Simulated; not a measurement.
An input meant for In(NH3)2H3 (InN2H9) (charge 0, singlet).

```yaml
crystal:
  periodic: [false, false, false]
  atoms:
    - {symbol: In, position_ang: [0.000630, -0.000134, -0.000005]}
    - {symbol: N, position_ang: [-0.009643, -0.019041, 2.544907]}
    - {symbol: H, position_ang: [-0.957665, 0.038770, 2.917826]}
    - {symbol: H, position_ang: [0.514117, 0.767925, 2.928937]}
    - {symbol: H, position_ang: [0.409718, -0.871293, 2.917670]}
    - {symbol: N, position_ang: [0.009549, 0.018791, -2.544861]}
    - {symbol: H, position_ang: [-0.937792, 0.025619, -2.923834]}
    - {symbol: H, position_ang: [0.481283, -0.801540, -2.926507]}
    - {symbol: H, position_ang: [0.488057, 0.840955, -2.913926]}
    - {symbol: H, position_ang: [1.751285, -0.010857, 0.006324]}
    - {symbol: H, position_ang: [-0.865287, 1.521491, 0.007823]}
    - {symbol: H, position_ang: [-0.884251, -1.510695, -0.014345]}
basis:
  gaussian: {orbitals: def2-TZVP}
hamiltonian: {xc: {name: wB97M-V}}
smearing: {width: 0.1}
output: {forces: true}
```

```sh
$ dft run in.yaml --threads 4 --pin off --events-out ev --progress --plain --max-ram 3916MiB
```

Output, abridged:

```
Error: YAML parse error: error: line 19 column 1: unknown field `smearing`, expected one of crystal, accuracy, basis, kpoints, hamiltonian, magnetization, projection, total_charge, correlation, batch, efield, external_charges, scf, relax, neb, saddle, md, ramp, phonons, dielectric, real_time, elastic, magnetic_configurations, gw, evaluate, workflow, output, checkpoint, execution
17 |   gaussian: {orbitals: def2-TZVP}
18 | hamiltonian: {xc: {name: wB97M-V}}
19 | smearing: {width: 0.1}
20 | output: {forces: true}
```

**Question.** What is wrong with this run?

**Answer.** The input holds a key that doesn't belong there. The input was rejected before any iteration.

Run time: the calculation behind this (12 atoms in its input) lasted 0.05 s of wall time on 4 threads of Arm Neoverse V1. The host was shared, and the program was a development build.
